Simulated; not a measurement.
The numbers below are computed, except where a source is named.
These are the eigenvalues of the occupied orbitals of an atom or ion with whole-number occupations (hartree). Level of theory: scalar-relativistic Kohn-Sham, r2SCAN, spin-polarised, spherical densities, finite nucleus; meta-GGA in the generalised Kohn-Sham scheme; Fermi nuclear charge, rms radius of each element as measured or else 0.836 A^(1/3) + 0.57 fm (a radial shooting solver on a logarithmic mesh with Libxc functionals).

1s up: -3527.239
1s down: -3527.236
2s up: -640.9263
2s down: -640.9261
2p up: -545.2229
2p down: -545.2217
3s up: -157.1015
3s down: -157.1008
3p up: -129.8388
3p down: -129.8377
3d up: -103.2048
3d down: -103.2038
4s up: -37.53590
4s down: -37.53386
4p up: -28.57116
4p down: -28.56911
4d up: -18.52581
4d down: -18.52345
4f up: -7.55670
4f down: -7.55399
5s up: -7.30792
5s down: -7.30170
5p up: -4.72578
5p down: -4.72188
5d up: -1.82483
5d down: -1.81654
6s up: -1.07196
6s down: -1.00914
6p up: -0.56941
6p down: -0.49970

Which element is it, and in what charge state? The configuration may be excited. Open shells, if any, are filled with parallel spins first.

Answer. Z = 85, astatine, charge +1: At+ in [Hg] 6p4. The list shows which subshells hold electrons but not how many an open one holds; the 1s level, -3527.2 hartree, gives Z - s = 84.0 by -(Z - s)^2/2, which with screening and relativity narrows Z to a few neighbours, and the depths of the outer levels then fix element, charge and occupations together.

Run time: the run behind this took 0.31 s on one thread (processor not recorded).
